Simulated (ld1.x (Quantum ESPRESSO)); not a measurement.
## BP86 RRKJ dataset for U, scalar-relativistic all-electron reference.

```json
{
  "Element": "uranium",
  "Generator": "ld1.x (Quantum ESPRESSO) 7.5",
  "Type": "norm-conserving RRKJ (Kleinman–Bylander form)",
  "Functional": "BP86",
  "Relativity": "scalar-relativistic",
  "Frozen core": "[Xe] 4f14 5d10",
  "Valence charge": "14",
  "Reference configuration": "5f3 6s2 6p6 6d1 7s0.5 7p0 (charge +1.5)",
  "Partial waves": "6s (bound): rc 2.65 bohr; 6p (bound): rc 2.50 bohr; 6d (bound): rc 2.20 bohr; 5f (bound): rc 0.45 bohr",
  "Local potential": "all-electron potential smoothed inside 1.45 bohr (lloc = -1)",
  "Core correction": "a·sin(br)/r model core inside 0.40 bohr"
}
```

Occupied shells without a wave of their own: 7s. They enter only through the test configuration that unscreens the potential, and ld1.x also counts them in the model core charge.

(1) Does this generation succeed?

## Answers

(1) No. ld1.x (Quantum ESPRESSO) 7.5 stopped with "compute_phi: phi has nodes before r_c": the RRKJ expansion in Bessel functions gave a pseudo-wave with a node inside its radius. Before that it printed "This function has    1 nodes for 0 < r <    0.451".

Run time: the calculation behind this lasted 0.74 s of wall time on one thread (processor not recorded).
